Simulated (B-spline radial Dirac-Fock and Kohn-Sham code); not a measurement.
Ionisation of each subshell: Lr⁺

System: lawrencium as Lr⁺, configuration [Rn] 5f13 6d1 7s2 (an excited configuration); nuclear rms radius 5.9465 fm (A = 266).

Input of the calculation (task.json; shells as n, l, electrons):

```json
{"items": [{
  "Z": 103,
  "q": 1,
  "cfg": [[1, 0, 2], [2, 0, 2], [2, 1, 6], [3, 0, 2], [3, 1, 6], [3, 2, 10], [4, 0, 2], [4, 1, 6], [4, 2, 10], [4, 3, 14], [5, 0, 2], [5, 1, 6], [5, 2, 10], [5, 3, 13], [6, 0, 2], [6, 1, 6], [6, 2, 1], [7, 0, 2]],
  "A": 266,
  "rrms": 5.9465,
  "do": ["binding"]
}]}
```

Launch: `python xray_run.py task.json out`

Method: ΔSCF Dirac-Fock with Breit, self-energy and vacuum polarisation, finite nucleus, configuration average. Computed with a B-spline atomic structure program. The model has no electron correlation. Energies are counted from the vacuum level. Subshells whose hole state is unreliable or did not converge are left out.

All terms are in eV, carry their sign (relaxation lowers the binding energy) and add up to the binding energy; ⟨r⟩ is the mean radius of the orbital in the initial state.

| subshell | −ε (Koopmans) | relaxation | Breit | self-energy | vacuum polarisation | binding energy | ⟨r⟩ (bohr) |
| --- | --- | --- | --- | --- | --- | --- | --- |
| K | 154201.2 | -119.33 | -718.61 | -550.56 | 164.80 | 152977.5 | 0.011 |
| L1 | 30349.3 | -72.21 | -95.11 | -97.98 | 28.96 | 30113.0 | 0.047 |
| L2 | 29370.5 | -79.08 | -158.03 | -15.03 | 5.21 | 29123.5 | 0.037 |
| L3 | 22534.4 | -70.18 | -75.59 | -9.11 | -0.80 | 22378.7 | 0.049 |
| M1 | 8034.6 | -42.77 | -19.81 | -22.98 | 6.91 | 7956.0 | 0.123 |
| M2 | 7583.5 | -44.75 | -33.15 | -4.17 | 1.39 | 7502.8 | 0.115 |
| M3 | 5949.1 | -39.82 | -14.83 | -2.55 | -0.26 | 5891.6 | 0.136 |
| M4 | 5256.6 | -44.04 | -13.98 | 1.29 | -0.29 | 5199.6 | 0.117 |
| M5 | 4952.3 | -42.54 | -9.30 | 0.55 | -0.27 | 4900.7 | 0.123 |
| N1 | 2237.9 | -22.20 | -4.90 | -6.37 | 1.93 | 2206.4 | 0.265 |
| N2 | 2025.5 | -22.54 | -8.30 | -1.04 | 0.37 | 1994.0 | 0.262 |
| N3 | 1571.0 | -19.91 | -3.14 | -0.61 | -0.09 | 1547.3 | 0.301 |
| N4 | 1239.0 | -20.47 | -2.58 | 0.40 | -0.10 | 1216.3 | 0.294 |
| N5 | 1159.4 | -19.75 | -1.40 | 0.22 | -0.09 | 1138.4 | 0.305 |
| O1 | 553.7 | -10.44 | -1.20 | -1.72 | 0.52 | 540.9 | 0.540 |
| O2 | 462.4 | -10.14 | -1.99 | -0.23 | 0.09 | 450.1 | 0.555 |
| O3 | 342.8 | -8.49 | -0.61 | -0.11 | -0.04 | 333.6 | 0.634 |
| O4 | 207.6 | -7.64 | -0.37 | 0.13 | -0.03 | 199.7 | 0.689 |
| O5 | 189.5 | -7.17 | -0.11 | 0.09 | -0.03 | 182.3 | 0.716 |
| O6,7 | 34.72 | -4.87 | 0.15 | 0.08 | -0.02 | 30.06 | 0.965 |
| P1 | 96.71 | -2.87 | -0.22 | -0.35 | 0.11 | 93.39 | 1.177 |
| P2 | 65.62 | -2.58 | -0.33 | -0.02 | 0.01 | 62.70 | 1.288 |
| P3 | 44.17 | -1.75 | -0.06 | 0.01 | -0.01 | 42.36 | 1.551 |
| P4,5 | 13.46 | -0.57 | 0.01 | 0.03 | -0.01 | 12.91 | 2.477 |
| Q1 | 14.14 | -0.24 | -0.02 | -0.03 | 0.01 | 13.85 | 3.196 |

For the deepest level, K (1s), the Breit terms make up -0.470 % of the binding energy, QED -0.252 % and orbital relaxation -0.078 %.

Spin-orbit splittings: 2p 6744.8 eV, 3p 1611.2 eV, 3d 298.9 eV, 4p 446.7 eV, 4d 77.89 eV, 5p 116.6 eV, 5d 17.41 eV.
